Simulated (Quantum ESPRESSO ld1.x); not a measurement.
Problem. The aim is the actinium ion Ac+ in [Rn] 7s2. What will ld1.x (Quantum ESPRESSO 7.5) do with this input?

```
 &input
    zed=89.0,
    iswitch=1,
    rel=1,
    lsd=1,
    dft='PW91',
    config='[Rn] 7s2',
    verbosity='high',
    prefix='ld1',
    max_out_wfc=37,
    file_charge='ld1.rho',
 /
```

Solution. Silently wrong. The run ends normally, but in this build (ld1.x 7.5) Etot and Exc of a spin-polarised run lack the gradient corrections of exchange and correlation and come out near their LSDA values (nitrogen, PBE: -54.132 hartree against -54.536 from two other codes). The eigenvalues and orbitals are those of the GGA; the energies must not be used.

Output (excerpt):

```
     Program LD1 v.7.5 starts

     --------------------------- All-electron run ----------------------------

     scalar relativistic calculation

     atomic number is 89.00
     dft =PW91   lsd =1 sic =0 latt =0  beta=0.20 tr2=1.0E-14
     Exchange-correlation= PW91
                           (   1   4   2   2   0   0   0)
     mesh =2137 r(mesh) =  99.42103 a.u. xmin = -8.00 dx = 0.00800
     1 Ry =  13.60569312 eV, c = 137.03599908

     n l     nl                  e(Ry)          e(Ha)          e(eV)
     1 0     1S 1( 1.00)   -7874.620309991   -3937.310154995-107139.6673978
     2 0     2S 1( 1.00)   -1454.143029051    -727.071514526 -19784.6238102
     2 1     2P 1( 3.00)   -1220.603142110    -610.301571055 -16607.1517765
     3 0     3S 1( 1.00)    -363.011108789    -181.505554395  -4939.0177464
     3 1     3P 1( 3.00)    -297.643762997    -148.821881499  -4049.6496993
     4 0     4S 1( 1.00)     -90.592635886     -45.296317943  -1232.5756031
     4 1     4P 1( 3.00)     -69.223416371     -34.611708186   -941.8325601
     3 2     3D 1( 5.00)    -238.184027906    -119.092013953  -3240.6587905
     5 0     5S 1( 1.00)     -19.847251560      -9.923625780   -270.0356141
     5 1     5P 1( 3.00)     -13.401797968      -6.700898984   -182.3407504
     4 2     4D 1( 5.00)     -46.783370968     -23.391685484   -636.5201886
     6 0     6S 1( 1.00)      -3.508689127      -1.754344563    -47.7381475
     5 2     5D 1( 5.00)      -6.418158239      -3.209079120    -87.3234914
     4 3     4F 1( 7.00)     -22.641099306     -11.320549653   -308.0478491
     6 1     6P 1( 3.00)      -1.989912378      -0.994956189    -27.0741372
     7 0     7S 1( 1.00)      -0.685019863      -0.342509931     -9.3201700
     1 0     1S 2( 1.00)   -7874.620309991   -3937.310154995-107139.6673978
     2 0     2S 2( 1.00)   -1454.143029051    -727.071514526 -19784.6238102
     2 1     2P 2( 3.00)   -1220.603142110    -610.301571055 -16607.1517765
     3 0     3S 2( 1.00)    -363.011108789    -181.505554395  -4939.0177464
     3 1     3P 2( 3.00)    -297.643762997    -148.821881499  -4049.6496993
     4 0     4S 2( 1.00)     -90.592635886     -45.296317943  -1232.5756031
     4 1     4P 2( 3.00)     -69.223416371     -34.611708186   -941.8325601
     3 2     3D 2( 5.00)    -238.184027906    -119.092013953  -3240.6587905
     5 0     5S 2( 1.00)     -19.847251560      -9.923625780   -270.0356141
     5 1     5P 2( 3.00)     -13.401797968      -6.700898984   -182.3407504
     4 2     4D 2( 5.00)     -46.783370968     -23.391685484   -636.5201886
     6 0     6S 2( 1.00)      -3.508689127      -1.754344563    -47.7381475
     5 2     5D 2( 5.00)      -6.418158239      -3.209079120    -87.3234914
     4 3     4F 2( 7.00)     -22.641099306     -11.320549653   -308.0478491
     6 1     6P 2( 3.00)      -1.989912378      -0.994956189    -27.0741372
     7 0     7S 2( 1.00)      -0.685019863      -0.342509931     -9.3201700

     final scf error:  9.7E-15 reached in  30 iterations

     Etot =  -51381.694960 Ry,  -25690.847480 Ha, -699083.573769 eV
     Total magnetization:    0.00 Bohr mag.

     Ekin =   59739.800494 Ry,   29869.900247 Ha,  812801.392744 eV
     Encl = -129484.087603 Ry,  -64742.043802 Ha,-1761720.760240 eV
     Eh   =   19226.044145 Ry,    9613.022073 Ha,  261583.656612 eV
     Exc  =    -863.451996 Ry,    -431.725998 Ha,  -11747.862885 eV
```

Run on one thread of a shared host, so times are rough (Intel(R) Xeon(R) Processor @ 2.60GHz): 0.71 s of CPU time, 1.2 s wall, 30 iterations on 2137 mesh points.
